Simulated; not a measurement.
Values are calculated unless marked as measured or tabulated.
All-electron atom: the dysprosium ion Dy+ in [Xe] 4f10 6s1.

Level of theory: scalar-relativistic Kohn-Sham, PBE, spin-polarised, spherical densities, finite nucleus; open shells are filled with parallel spins first (spin-orbit coupling, left out, can overturn this in heavy ions); Fermi nuclear charge, rms radius 5.2218 fm (a radial shooting solver on a logarithmic mesh with Libxc functionals).

Energy parts (hartree):
part                       energy
total                 -12156.0640
kinetic                13112.3022
electron-nucleus      -29731.8191
Hartree                 4726.4286
exchange-correlation    -262.9756

Orbitals (lengths in bohr, moments of r in powers of bohr; r(max) is where P^2 peaks; r(90%) holds 90 % of the orbital's charge):
orbital,occ.,eigenvalue (hartree),r(90%),<1/r>,r(max)
1s up,1,-1971.851,0.0382,74.55,0.01338
1s down,1,-1971.851,0.0382,74.55,0.01338
2s up,1,-328.5586,0.139,17.33,0.07604
2s down,1,-328.5571,0.139,17.33,0.07604
2p up,3,-291.5812,0.129,16.09,0.06168
2p down,3,-291.5802,0.129,16.09,0.06168
3s up,1,-73.33348,0.344,6.374,0.2155
3s down,1,-73.27635,0.344,6.378,0.2154
3p up,3,-61.97846,0.349,5.975,0.2117
3p down,3,-61.92151,0.349,5.978,0.2116
3d up,5,-47.36390,0.330,5.667,0.1730
3d down,5,-47.32038,0.330,5.670,0.1729
4s up,1,-14.73970,0.761,2.688,0.4941
4s down,1,-14.61286,0.761,2.687,0.4940
4p up,3,-11.00116,0.817,2.465,0.5160
4p down,3,-10.87562,0.817,2.464,0.5160
4d up,5,-5.90825,0.917,2.173,0.5346
4d down,5,-5.78413,0.918,2.171,0.5345
4f up,7,-0.39457,1.50,1.567,0.5385
4f down,3,-0.28571,1.60,1.533,0.5403
5s up,1,-2.06277,1.87,1.022,1.155
5s down,1,-1.99673,1.89,1.011,1.163
5p up,3,-1.19010,2.27,0.8494,1.319
5p down,3,-1.13939,2.29,0.8390,1.331
6s up,1,-0.33906,5.35,0.3405,3.224
6s down,0,-0.30097,5.30,0.3430,3.226

The highest occupied level is 4f down at -7.775 eV. The configuration is held as typed, so some empty levels lie below it. The spin density at the nucleus is 37.07 e/bohr^3 (1s 0.14, 2s -0.62, 3s -10.68, 4s 2.08, 5s 9.66, 6s 36.49). Summed over all electrons, <r^2> = 54.08 bohr^2, which gives a Langevin (diamagnetic) susceptibility term of -42.8 x 10^-6 cm^3/mol. The density falls to 0.001 e/bohr^3 at r = 4.41 bohr. For comparison, the ionisation energy in NIST's Atomic Spectra Database is 11.65 eV (semi-empirical). In exact Kohn-Sham theory the highest level is minus the ionisation energy, but local and semilocal functionals leave it too shallow, through self-interaction and a potential that decays too fast; potentials with the right tail come closer. Spin moment in Bohr magnetons: 5. The electron density at the nucleus is 7.776e+05 e/bohr^3 (large components only).

Cost: the run behind this needed 0.4 s of wall time on one thread (processor not recorded).
